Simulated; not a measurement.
Ba+, 55 electrons, occupied as [Xe] 6s1.

Method: scalar-relativistic Kohn-Sham, LDA (Slater exchange, Perdew-Wang correlation), spin-polarised, spherical densities, finite nucleus; open shells are filled with parallel spins first (spin-orbit coupling, left out, can overturn this in heavy ions); Fermi nuclear charge, rms radius 4.8378 fm; computed with a radial shooting solver on a logarithmic mesh with Libxc functionals.

Energy parts (hartree):
part                       energy
total                  -8128.7808
kinetic                 8578.4364
electron-nucleus      -19663.0359
Hartree                 3146.8523
exchange-correlation    -191.0336

Orbitals (lengths in bohr, moments of r in powers of bohr; <r^-3> diverges for s and p1/2):
| orbital | occ. | eigenvalue (hartree) | <r> | <r^4> | <r^-3> | <r^2> |
|---|---|---|---|---|---|---|
| 1s up | 1 | -1367.915 | 0.02560 | 2.080e-06 | - | 0.0008899 |
| 1s down | 1 | -1367.915 | 0.02560 | 2.080e-06 | - | 0.0008899 |
| 2s up | 1 | -216.4357 | 0.1098 | 0.0003476 | - | 0.01423 |
| 2s down | 1 | -216.4354 | 0.1098 | 0.0003476 | - | 0.01423 |
| 2p up | 3 | -194.2192 | 0.09622 | 0.0002527 | 7019 | 0.01130 |
| 2p down | 3 | -194.2190 | 0.09622 | 0.0002527 | 7019 | 0.01130 |
| 3s up | 1 | -45.83663 | 0.2924 | 0.01446 | - | 0.09768 |
| 3s down | 1 | -45.83631 | 0.2924 | 0.01446 | - | 0.09768 |
| 3p up | 3 | -38.71154 | 0.2903 | 0.01511 | 1379 | 0.09767 |
| 3p down | 3 | -38.71122 | 0.2903 | 0.01511 | 1379 | 0.09766 |
| 3d up | 5 | -28.32960 | 0.2667 | 0.01276 | 189.8 | 0.08399 |
| 3d down | 5 | -28.32929 | 0.2667 | 0.01276 | 189.8 | 0.08399 |
| 4s up | 1 | -9.15129 | 0.6743 | 0.3847 | - | 0.5132 |
| 4s down | 1 | -9.15066 | 0.6742 | 0.3847 | - | 0.5132 |
| 4p up | 3 | -6.85015 | 0.7160 | 0.5118 | 290.5 | 0.5833 |
| 4p down | 3 | -6.84944 | 0.7160 | 0.5116 | 290.5 | 0.5832 |
| 4d up | 5 | -3.50718 | 0.8010 | 0.9166 | 32.04 | 0.7457 |
| 4d down | 5 | -3.50628 | 0.8009 | 0.9161 | 32.05 | 0.7456 |
| 5s up | 1 | -1.45325 | 1.634 | 13.39 | - | 3.004 |
| 5s down | 1 | -1.45088 | 1.632 | 13.26 | - | 2.994 |
| 5p up | 3 | -0.90110 | 1.916 | 26.94 | 39.81 | 4.167 |
| 5p down | 3 | -0.89701 | 1.906 | 26.17 | 40.14 | 4.120 |
| 5d up | 0 | -0.27249 | 3.122 | 231.6 | 1.873 | 11.44 |
| 5d down | 0 | -0.25711 | 3.057 | 218.7 | 2.002 | 11.01 |
| 6s up | 1 | -0.29631 | 4.252 | 591.8 | - | 20.20 |
| 6s down | 0 | -0.27255 | 4.288 | 630.1 | - | 20.64 |
| 6p up | 0 | -0.19542 | 5.227 | 1357 | 4.879 | 30.54 |
| 6p down | 0 | -0.17487 | 5.417 | 1607 | 4.401 | 32.93 |
| 7s up | 0 | -0.09537 | 8.975 | 11560 | - | 90.30 |
| 7s down | 0 | -0.09034 | 9.304 | 13350 | - | 97.00 |

The highest occupied level is 6s up at -8.063 eV. The electron density at the nucleus is 3.33e+05 e/bohr^3 (large components only). For comparison, the ionisation energy in NIST's Atomic Spectra Database is 10.004 eV (measured). In exact Kohn-Sham theory the highest level is minus the ionisation energy, but local and semilocal functionals leave it too shallow, through self-interaction and a potential that decays too fast; potentials with the right tail come closer.

Run time: the run behind this took 0.24 s on one thread (processor not recorded).
